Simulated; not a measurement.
Input:

```yaml
crystal:
  periodic: [false, false, false]
  atoms:
    - { symbol: Sn, position_ang: [-0.456758, -0.26432, -0.423362] }
    - { symbol: H, position_ang: [-0.108262, 0.853921, 2.280261] }
    - { symbol: H, position_ang: [1.126992, -0.514942, 0.185944] }
    - { symbol: C, position_ang: [-1.005738, 1.789715, -0.77327] }
    - { symbol: H, position_ang: [-2.079051, 1.837064, -0.999379] }
    - { symbol: H, position_ang: [-0.799261, 2.393538, 0.119382] }
    - { symbol: H, position_ang: [-0.441227, 2.193023, -1.624844] }
    - { symbol: H, position_ang: [-0.811314, -1.30453, -1.746299] }
    - { symbol: F, position_ang: [-1.651602, -0.886908, 0.942948] }
    - { symbol: H, position_ang: [-0.670078, 0.408937, 2.313118] }
basis:
  gaussian: { orbitals: def2-SVPD }
hamiltonian:
  xc: b3lyp
relax:
  f_tol: 0.03
  max_steps: 50
```

Command:

```bash
$ dft run input.yaml --threads 4 --pin off --max-ram 5120MiB --backend cpu --events-out ev --progress --plain --runs-dir out
```

Hardware: 4 threads of AMD EPYC 9R45 96-Core Processor (Zen 5), with other jobs on the host.

Q: Roughly how long does this run take, and how much memory?

A: 12 s, with a peak of 0.37 GiB, for 10 ionic steps.
